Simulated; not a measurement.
Reactions of C₂H₈OSSi (`OCC[SiH2]S`).

Isolated molecules relaxed with PBE0-D4/def2-TZVP; ΔE leaves out vibrations. CCSD(T)/CBS is the MP2 limit (def2-TZVPP, def2-QZVPP) plus CCSD(T) − MP2 in def2-TZVPP, frozen cores. This one scheme is used for every species. Functionals use def2-TZVPP. Triplets are unrestricted, without spin–orbit coupling. Each species was taken in one conformer, which may not be the lowest.

```json
{"reaction": "`OCC[SiH2]S` + `C[SiH3]` → `OCCC[SiH3]` + `[SiH3]S`", "PBE-D4 (eV)": "0.58"}
{"reaction": "`OCC[SiH2]S` + HCl → `S[SiH2]CCl` + CH₃OH", "PBE-D4 (eV)": "0.42"}
{"reaction": "`OCC[SiH2]S` + silanol → `[SiH3]O[SiH2]S` + ethanol", "PBE-D4 (eV)": "-1.09"}
{"reaction": "`OCC[SiH2]S` + H₂ → `CC[SiH2]S` + H₂O", "PBE-D4 (eV)": "-0.96"}
{"reaction": "`OCC[SiH2]S` → `[CH2]` (triplet) + `OC[SiH2]S`", "PBE-D4 (eV)": "4.81"}
{"reaction": "`OCC[SiH2]S` → ethanol + `[SiH]S`", "PBE-D4 (eV)": "1.60"}
{"reaction": "`OCC[SiH2]S` → `CO[SiH2]SC`", "PBE-D4 (eV)": "-0.74"}
{"reaction": "`OCC[SiH2]S` → `[SiH3]OCCS`", "PBE-D4 (eV)": "0.32"}
{"reaction": "`OCC[SiH2]S` + `OCS` → `SCO[SiH2]S` + ethanol", "PBE-D4 (eV)": "-1.04"}
```

(1) Give the CCSD(T)/CBS values in the same order. (Best estimate.)

Largest T1 diagnostic: 0.016, for `[SiH]S`.

Results:

(1) Computed: 0.56, 0.46, -1.21, -1.04, 4.78, 1.71, -0.79, 0.20, -1.10 eV.

Wall-clock times of runs on species here: PBE0-D4/def2-TZVP vibrational analysis (17 runs), 0.15 s to 4.7 min each. They ran on 2 to 4 threads of various AMD EPYC, Arm Neoverse and Intel Xeon processors (where recorded), plus one NVIDIA H100 GPU for one of the runs. Some shared hosts and GPUs; development build.
